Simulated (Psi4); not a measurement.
Al₂Br₄F₂, singlet, geometry from GFN2-xTB (such geometries of metal compounds can be far from the true shape).

Psi4 was given this input:
```
memory 2 GB

molecule mol {
0 1
Al    1.448331   -0.004568    0.006150
Al   -1.448331    0.004568   -0.006150
F     0.003603    1.155403    0.009761
Br    2.336938   -0.024576    2.046450
Br    2.354342    0.009780   -2.026529
F    -0.003603   -1.155403   -0.009761
Br   -2.354342   -0.009780    2.026529
Br   -2.336938    0.024576   -2.046450
}

set {
  basis sto-3g
  reference rks
}

energy('cam-b3lyp')
print_variables()
```

Predict the total energy from CAM-B3LYP/STO-3G (Psi4).

-10860.5155 Eh

What is the computed nuclear repulsion energy (CAM-B3LYP/STO-3G)?

2045.1915 Eh

What dipole moment does CAM-B3LYP/STO-3G give?

0.00 D

Estimate the number of basis functions that CAM-B3LYP/STO-3G returns for this input.

100
